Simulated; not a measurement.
`SC[SiH2][SeH]` + `CC=N` → `CC(=N)[SeH]` + `[SiH3]CS`  (formal exchange of groups at the Se–Si bond)

Computed with an electronic-structure code on PBE0-D4/def2-TZVP structures; ΔE is electronic, products minus reactants. CCSD(T)/CBS is the MP2 limit (def2-TZVPP, def2-QZVPP) plus CCSD(T) − MP2 in def2-TZVPP, frozen cores. DFT in def2-TZVPP. HSE06 is defined as in plane-wave codes. For Se outer-core shells are correlated without core-valence functions, which leaves a few kJ/mol of doubt a bond. Scalar relativity is left out up to krypton. Each species was taken in one conformer, which may not be the lowest.

`SC[SiH2][SeH]`:

Z-matrix (Å, degrees):
```
C
Si 1 1.879
S 1 1.807 2 110.9
H 1 1.093 2 109.8 3 -123.0
H 1 1.094 2 106.4 3 120.0
Se 2 2.275 1 113.0 3 49.5
H 2 1.486 1 107.6 3 172.7
H 2 1.483 1 110.4 3 -66.8
H 3 1.344 1 97.1 2 163.9
H 6 1.470 2 93.0 1 62.5
```

`CC=N`:

```xyz
8

C     0.699    0.232    0.360
C    -0.600   -0.433    0.045
N    -1.336   -0.259   -0.966
H     1.491   -0.516    0.471
H     0.987    0.941   -0.418
H     0.632    0.761    1.316
H    -0.950   -1.159    0.787
H    -0.923    0.434   -1.595
```

`CC(=N)[SeH]`:

```xyz
9

C     0.232    1.018    0.059
C     0.138   -0.427   -0.299
N     0.811   -0.917   -1.242
Se   -1.074   -1.496    0.773
H     0.566    1.136    1.093
H    -0.745    1.499   -0.030
H     0.940    1.504   -0.611
H     0.657   -1.914   -1.384
H    -1.525   -0.403    1.642
```

`[SiH3]CS`:

Cartesian coordinates in Å:
```
Si -0.619 -0.598 0.652
C -0.043 0.466 -0.783
S 1.765 0.473 -0.918
H -0.203 -2.006 0.434
H -2.101 -0.534 0.793
H 0.002 -0.091 1.905
H -0.401 0.034 -1.721
H -0.431 1.485 -0.727
H 2.031 0.770 0.365
```

| level | ΔE (kcal/mol) |
| --- | --- |
| HSE06-D4 | 18.9 |
| BLYP | 15.9 |

**Question.** What does CCSD(T)/CBS give? (Best estimate.)

**Answer.** The calculation gave: +19.5 kcal/mol. The listed levels differ from it by -0.6, -3.6 kcal/mol.

Largest T1 diagnostic among the species: 0.012.

At CCSD(T), def2-SVP lies −1.9 kcal/mol from the extrapolated value and def2-TZVPP −1.3 kcal/mol. Leaving LDA and LC-ωPBE aside and taking each functional with its dispersion term where it has one, the values, not all of them listed here, spread over 4.3 kcal/mol, from BLYP-D4 to BHLYP-D4. LDA lies −1.0 kcal/mol from PBE without D4. In def2-TZVPP, CCSD(T) changes the Hartree–Fock value by −3.2 kcal/mol (the triples alone add −0.9 kcal/mol) and MP2 changes it by −3.3 kcal/mol.

CCSD(T)/CBS has its own doubt, a few kJ/mol and more with outer-core shells, so smaller differences from it don't rank the levels.

Wall times of runs on species here (8 to 10 atoms): BLYP-D4/def2-TZVPP single point (4 runs), 0.85 to 2.5 s each; BHLYP-D4/def2-TZVPP single point (4 runs), 1.1 to 4.2 s each; LC-wPBE/def2-TZVPP single point (3 runs), 1.9 to 3.2 s each; MP2/def2-QZVPP single point (4 runs), 6.5 to 27 s each; PBE0-D4/def2-TZVP relaxation (4 runs), 16 to 41 s each; PBE0-D4/def2-TZVP vibrational analysis (4 runs), 29 s to 3.1 min each. They ran on 2 to 4 threads of Arm Neoverse V1 or Arm Neoverse V2 (where recorded). Some hosts were shared, so the times are rough. The program was a development build.
